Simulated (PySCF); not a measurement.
A PySCF script (with the pyscf-properties extension) for the NMR shieldings of SMILES [SeH][SiH2]O/C=C/C[SiH3], C$_{3}$H$_{10}$OSeSi$_{2}$, on a GFN2-xTB geometry:

```python
import basis_set_exchange as bse
import numpy as np
from pyscf import gto, dft
from pyscf.prop import nmr

atoms = """
Si   -2.903466    0.734717    0.102462
C    -1.909811   -0.881729   -0.146709
C    -0.457020   -0.590005   -0.241442
C     0.416257   -0.835845    0.720855
O     1.734447   -0.524617    0.683210
Si    2.640409    0.176691   -0.451220
Se    4.674484    0.324347    0.548418
H    -2.483784    1.355712    1.358309
H    -2.633999    1.639317   -1.016803
H    -4.326536    0.395760    0.139918
H    -2.245131   -1.373357   -1.060648
H    -2.099562   -1.562116    0.683251
H    -0.114311   -0.108098   -1.147169
H     0.141834   -1.316611    1.651111
H     2.188379    1.523057   -0.787564
H     2.789257   -0.659080   -1.637094
H     4.581554    1.713887    0.890129
"""
names = dict.fromkeys(["Si", "C", "O", "Se", "H"], "pcSseg-1")
basis = {el: gto.basis.parse(bse.get_basis(n, elements=[el], fmt="nwchem")) for el, n in names.items()}
mol = gto.M(atom=atoms, basis=basis, charge=0, verbose=0)
mf = dft.RKS(mol, xc="PBE0")
mf.grids.level = 2
mf.grids.alignment = dft.numint.BLKSIZE   # the property module wants whole blocks of grid points
mf.conv_tol = 1e-9
mf.kernel()

calc = nmr.RKS(mf)   # GIAO
C = mf.mo_coeff
Co = C[:, mf.mo_occ > 0]
resp = mf.gen_response(singlet=True, hermi=2)
def vind(x):   # induced exchange potential for any number of trial vectors
    d = np.einsum("pi,xij,qj->xpq", C, 2 * x.reshape(-1, C.shape[1], Co.shape[1]), Co, optimize=True)
    return np.einsum("xpq,pi,qj->xij", resp(d - d.transpose(0, 2, 1)), C, Co, optimize=True).ravel()
mo1, _ = nmr.rhf.solve_mo1(calc, with_cphf=vind)
sigma = calc.kernel(mo1)
for i, s in enumerate(sigma):   # ppm
    print("%2d %-2s %9.2f" % (i, mol.atom_pure_symbol(i), np.trace(s) / 3))
```

**Question.** What does it print?

**Answer.** 
```
 0 Si    416.63
 1 C     175.37
 2 C      75.42
 3 C      38.47
 4 O     220.79
 5 Si    371.18
 6 Se   2147.99
 7 H      28.07
 8 H      27.90
 9 H      27.66
10 H      30.18
11 H      30.08
12 H      26.84
13 H      25.20
14 H      26.09
15 H      26.15
16 H      30.87
```

These numbers come from an equivalent density-fitted implementation of the same equations, which agrees with the script to about 0.01 ppm for H and up to a few tenths of a ppm for heavy atoms, so last digits may differ.

Relativistic effects, spin–orbit coupling among them, are left out; they matter for Se and for the light atoms bonded to it.

Size and cost of the density-fitted run: 207 basis functions, 84 s wall time on 1 thread of an Arm Neoverse N1, shared host; peak memory 0.91 GiB.
